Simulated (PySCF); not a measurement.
CH4OZn, charge -1, doublet, geometry from GFN2-xTB (such geometries of metal compounds can be far from the true shape) (a state made from the parent by changing its charge; the spin is typed, not shown lowest).

Here is a job for PySCF.
```python
from pyscf import gto, scf, dft, solvent

mol = gto.M(
    atom='''
Zn    0.072668    0.136092    0.458562
C    -0.241562    1.465092   -1.462803
H    -1.076813    2.172355   -1.382162
H    -0.458082    0.808431   -2.307860
H     0.643077    2.055444   -1.732345
O     0.007441   -1.906179   -0.015649
H     0.101612   -2.660103    0.567510
''',
    basis='6-31g',
    charge=-1,
    spin=1,
    verbose=4,
)

mf = dft.UKS(mol)
mf.xc = 'pbe'
mf = mf.PCM()
mf.with_solvent.method = 'IEF-PCM'
mf.with_solvent.eps = 4.7113
mf.with_solvent.vdw_scale = 1.4
mf.kernel()
mf.analyze()
```

Q: What is the computed nuclear repulsion energy (PBE/6-31G, IEF-PCM(chloroform) (PySCF))?

A: 147.8271 Eh

Q: Give the total energy at the level PBE/6-31G, IEF-PCM(chloroform).

A: -1894.381631 Ha

Q: Estimate the <S^2> that PBE/6-31G, IEF-PCM(chloroform) returns for this input.

A: 0.753

These values belong to the state on which the SCF converged, which isn't shown to be the lowest.

Q: Roughly what does it cost on one core?

A: very roughly 30 core-seconds.
